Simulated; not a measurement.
All-electron atom: the mendelevium ion Md60+ in [Kr] 4d5 (the NIST ground configuration). All-electron calculation, scalar-relativistic Kohn-Sham, PBEsol, spin-polarised, spherical densities, finite nucleus; open shells are filled with parallel spins first (spin-orbit coupling, left out, can overturn this in heavy ions); Fermi nuclear charge, rms radius 5.89 fm (estimated from 0.836 A^(1/3) + 0.57 fm). Program: a radial shooting solver on a logarithmic mesh with Libxc functionals.

Unscreened Slater integrals over Kohn-Sham orbitals (hartree). They are taken over the spin-up orbitals.

integral     value
F0(4d,4d)   3.3106
F2(4d,4d)   1.6786
F4(4d,4d)   1.1455
F0(4d,4p)   3.2949
F2(4d,4p)   1.6759
G1(4d,4p)   2.0752
G3(4d,4p)   1.3332
F0(4d,4s)   3.3957
G2(4d,4s)   1.6839
F0(4d,3d)   4.2226
F2(4d,3d)   1.2900
F4(4d,3d)  0.65629
G0(4d,3d)  0.40436
G2(4d,3d)  0.52572
G4(4d,3d)  0.41728
F0(4p,4p)   3.2906
F2(4p,4p)   1.7011
F0(4p,4s)   3.3875
G1(4p,4s)   2.2412
F0(4p,3d)   4.1583
F2(4p,3d)   1.2228
G1(4p,3d)  0.39349
G3(4p,3d)  0.40158
F0(4s,4s)   3.4993
F0(4s,3d)   4.3524
G2(4s,3d)  0.44192
F0(3d,3d)   7.4807
F2(3d,3d)   3.8354
F4(3d,3d)   2.4734

Derived for the open shells (J is the average intra-shell exchange parameter used in DFT+U). 4d: Racah B = F2/49 - 5 F4/441 = 0.02127 hartree, C = 35 F4/441 = 0.09091 hartree, C/B = 4.27, F4/F2 = 0.682, J = (F2 + F4)/14 = 0.2017 hartree.

The run behind this took 0.17 s on one thread (processor not recorded).
